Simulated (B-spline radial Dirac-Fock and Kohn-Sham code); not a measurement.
Photoabsorption cross section of N⁶⁺ by shell

System: nitrogen as N⁶⁺, configuration 1s1.

Input file task.json (cfg lists n, l and occupation; rrms is the nuclear radius in fm):

```json
{"items": [{
  "Z": 7,
  "q": 6,
  "cfg": [[1, 0, 1]],
  "A": 14,
  "rrms": 2.5582,
  "do": ["binding", "quiet", "photo"],
  "hv": [133.0, 800, 955.0, 4000, 4180.0, 4410.0, 6000, 9251.7, 14800.0, 15000, 40000, 41400.0, 59318.2, 67200.0, 158000.0, 200000]
}]}
```

Command: `python xray_run.py task.json out`

Calculated with a radial B-spline solver, using relativistic photoionisation of the one electron in the potential of the finite nucleus, all multipoles.

Computed thresholds (eV): K 667.1.

```tsv
photon energy (eV)	total (b)	K (%)
800	78770	100.0
955	48500	100.0
4000	737.5	100.0
4180	644.7	100.0
4410	547.1	100.0
6000	210.9	100.0
9251.7	54.01	100.0
14800	11.99	100.0
15000	11.48	100.0
40000	0.4645	100.0
41400	0.4146	100.0
59318.2	0.1259	100.0
67200	0.08325	100.0
158000	0.004960	100.0
200000	0.002317	100.0
```

**Question.** With what power of the photon energy does the total fall between 158000 and 200000 eV?

**Answer.** As E^-3.23. The non-relativistic Born limit for an s electron far above threshold is E^-3.5; near threshold and at relativistic energies the fall is slower.
